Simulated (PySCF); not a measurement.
## Computed vibrations of BiH3(H2O)

BiH3(H2O) (singlet). PySCF 2.14.0, RKS PBE0, Bi def2-SVP with ECP60, H def2-SVP, O def2-SVP; non-relativistic Hamiltonian with scalar-relativistic core potentials where named; density fitting; no spin-orbit coupling. Central differences of gradients.

```xyz
7

Bi    0.0421   -0.1710    0.1710
H     1.1454    1.1581    0.6485
H     0.9051   -1.2959    1.2959
H     1.1454   -0.6485   -1.1581
O    -0.6031    2.0164   -2.0164
H    -1.1784    2.6600   -1.5887
H    -1.1784    1.5887   -2.6600
```

Run from Python with OMP_NUM_THREADS=2. Where DIIS fails, smearing, a level shift and second-order steps follow.
It took 56 s on 2 threads of Intel(R) Xeon(R) Platinum 8259CL CPU @ 2.50GHz (Skylake/Cascade Lake), on a shared host.

Problem. What are the harmonic wavenumbers and infrared intensities?

Solution. Modes are labelled in Cs; negative numbers are unstable modes, those under 60 cm⁻¹ near the noise; a finer grid moves soft modes by up to 10 cm⁻¹.
```json
{"cm⁻¹": "12", "km/mol": "28.8", "symmetry": "a''"}
{"cm⁻¹": "94", "km/mol": "30.6", "symmetry": "a'"}
{"cm⁻¹": "126", "km/mol": "69.0", "symmetry": "a'"}
{"cm⁻¹": "165", "km/mol": "2.3", "symmetry": "a''"}
{"cm⁻¹": "206", "km/mol": "214.8", "symmetry": "a'"}
{"cm⁻¹": "261", "km/mol": "7.1", "symmetry": "a''"}
{"cm⁻¹": "767", "km/mol": "47.9", "symmetry": "a'"}
{"cm⁻¹": "784", "km/mol": "14.7", "symmetry": "a'"}
{"cm⁻¹": "789", "km/mol": "15.9", "symmetry": "a''"}
{"cm⁻¹": "1632", "km/mol": "51.5", "symmetry": "a'"}
{"cm⁻¹": "1792", "km/mol": "352.5", "symmetry": "a'"}
{"cm⁻¹": "1834", "km/mol": "245.1", "symmetry": "a'"}
{"cm⁻¹": "1844", "km/mol": "256.8", "symmetry": "a''"}
{"cm⁻¹": "3862", "km/mol": "26.3", "symmetry": "a'"}
{"cm⁻¹": "3964", "km/mol": "57.0", "symmetry": "a''"}
```

Problem. Is this a minimum?

Solution. Yes, within the noise of the softest modes. Ideal gas at 298.15 K and 1 bar: S = 365.6 J/(mol K), Cp = 89.7 J/(mol K), H − H(0 K) = 21.1 kJ/mol (rigid rotor, harmonic modes, spin degeneracy alone; the modes under 60 cm⁻¹ make these uncertain).
